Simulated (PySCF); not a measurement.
Input for PySCF:
```python
from pyscf import gto, scf, cc

mol = gto.Mole()
mol.atom = '''
    O     0.077479   -1.166885   -0.937474
    S     0.005136   -0.077356   -0.062148
    O    -1.375528    0.544455    0.077225
    O     0.888487    1.103849   -0.431946
    O     0.402788   -0.379413    1.374147
    H    -1.934777    0.664856   -0.698823
    H     1.784693    0.957702   -0.755930
    H     0.122088   -1.200906    1.793508
'''
mol.basis = 'sto-3g'
mol.charge = 1
mol.spin = 0
mol.verbose = 4
mol.build()

mf = scf.RHF(mol)
mf.kernel()

mycc = cc.CCSD(mf)
mycc.diis_space = 10
mycc.kernel()
et = mycc.ccsd_t()
print('E(CCSD(T)) = %.10f' % (mycc.e_tot + et))
```

**Question.** What T1 diagnostic does CCSD(T)/STO-3G (PySCF) give?

**Answer.** 0.015

**Question.** Give the SCF-reference HOMO-LUMO gap at the level CCSD(T)/STO-3G.

**Answer.** 19.07 eV

**Question.** Estimate the total energy that CCSD(T)/STO-3G returns for this input.

**Answer.** -689.8875 Eh

**Question.** What coupled-cluster correlation energy (without the perturbative part) does CCSD(T)/STO-3G give?

**Answer.** -0.2297 Eh

**Question.** Give the MP2 correlation energy at the level CCSD(T)/STO-3G.

**Answer.** -0.1944 Eh

**Question.** Predict the number of basis functions from CCSD(T)/STO-3G.

**Answer.** 32
